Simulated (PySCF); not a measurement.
IAO charges from PBE0/pcSseg-1 densities (PySCF) at GFN2-xTB geometries, gas phase, one conformer each. Species are given as SMILES. The IAO scheme counts the electrons in orthogonalised intrinsic atomic orbitals, a minimal basis polarised so that it spans the occupied orbitals exactly.

(1) Rank these species by the highest charge on any of their hydrogens, highest value first.
A. `C[C@@H]1CCC[C@@H](C)C1`
B. `C=CN1[SiH2]CCC1=O`
C. `C[SiH2]c1ccc(N)o1`
D. `C[C@@H]1C/C(=C\Cl)CCCO1`

(2) Rank these species by the lowest charge on any of their atoms, lowest value first.
A. `C#C[Si@@](C)(N)OC=C`
B. `C=CN1[SiH2]CCC1=O`
C. `[SiH3]N1N(CCC1)C`
D. `CC(/C=N\[SiH3])=C/C=O`
E. `[C@@H]1(C)CCC[C@@H](C)C1`
F. `C[SiH2]c1ccc(N)o1`

(3) For each of these, name the hydrogen and the heavy atom of highest charge and the atom of lowest charge, and give the mean charge of the hydrogens: `[CH3:1][SiH2:2][c:3]1[cH:4][cH:5][c:6]([NH2:7])[o:8]1`; `[CH3:1][N:2]1[CH2:3][CH2:4][CH2:5][N:6]1[SiH3:7]`; `[CH2:1]=[CH:2][N:3]1[SiH2:4][CH2:5][CH2:6][C:7]1=[O:8]`; `[CH3:1][c:2]1[cH:3][s:4][c:5]([CH:6]([CH3:7])[CH3:8])[p:9]1`; `[CH3:1][C@@H:2]1[CH2:3]/[C:4](=[CH:5]\[Cl:6])[CH2:7][CH2:8][CH2:9][O:10]1`; `[CH3:1][C@@H:2]1[CH2:3][CH2:4][CH2:5][C@@H:6]([CH3:7])[CH2:8]1`; `[CH3:1][C:2](/[CH:3]=[N:4]\[SiH3:5])=[CH:6]/[CH:7]=[O:8]`; `[CH:1]#[C:2][Si@@:3]([CH3:4])([NH2:5])[O:6][CH:7]=[CH2:8]`.

Results:

(1) C (+0.280 e), B (+0.177 e), D (+0.163 e), A (+0.137 e).

(2) A (-0.843 e), F (-0.719 e), B (-0.550 e), D (-0.518 e), C (-0.446 e), E (-0.419 e).

(3) 
| SMILES | H of highest charge | its q (e) | heavy atom of highest charge | its q (e) | atom of lowest charge | its q (e) | mean q of all H (e) |
| --- | --- | --- | --- | --- | --- | --- | --- |
| C[SiH2]c1ccc(N)o1 | H on N7 (N–H hydrogen) | +0.280 | Si2 (SiH2 silicon) | +0.775 | C1 (Si-methyl carbon) | -0.719 | +0.121 |
| CN1CCCN1[SiH3] | H on C1 (methyl hydrogen) | +0.148 | Si7 (SiH3 silicon) | +0.740 | N6 (hydrazine nitrogen) | -0.446 | +0.067 |
| C=CN1[SiH2]CCC1=O | H on C2 (vinylic hydrogen) | +0.177 | Si4 (SiH2 silicon) | +0.877 | C5 (sp3 carbon bound to silicon) | -0.550 | +0.097 |
| Cc1csc(C(C)C)p1 | H on C3 (aromatic hydrogen) | +0.166 | S4 (thiophene-type sulfur) | +0.344 | C1 (benzylic-type carbon) | -0.418 | +0.147 |
| C[C@@H]1C/C(=C\Cl)CCCO1 | H on C5 (vinylic hydrogen) | +0.163 | C2 (sp3 carbon bound to oxygen) | +0.108 | C1 (methyl carbon) | -0.422 | +0.142 |
| C[C@@H]1CCC[C@@H](C)C1 | H on C7 or H on C1 (methyl hydrogen) | +0.137 | C2 or C6 (sp3 CH carbon) | -0.095 | C7 (methyl carbon) | -0.419 | +0.128 |
| CC(/C=N\[SiH3])=C/C=O | H on C1 or H on C6 | +0.163 | Si5 (SiH3 silicon) | +0.728 | N4 (C=N nitrogen) | -0.518 | +0.055 |
| C#C[Si@@](C)(N)OC=C | H on N5 (N–H hydrogen) | +0.273 | Si3 (oxygen-bound silicon) | +1.377 | N5 (silicon-bound nitrogen) | -0.843 | +0.186 |

'Or' marks atoms within 0.002 e of each other.

Cost: 8 timed runs behind this (PBE0/pcSseg-1 NMR shielding; inputs of 17 to 24 atoms) took 40 to 84 s of wall time each (median 52 s), on one thread of various AMD EPYC and Arm Neoverse processors (where recorded). Some hosts were shared with other jobs.
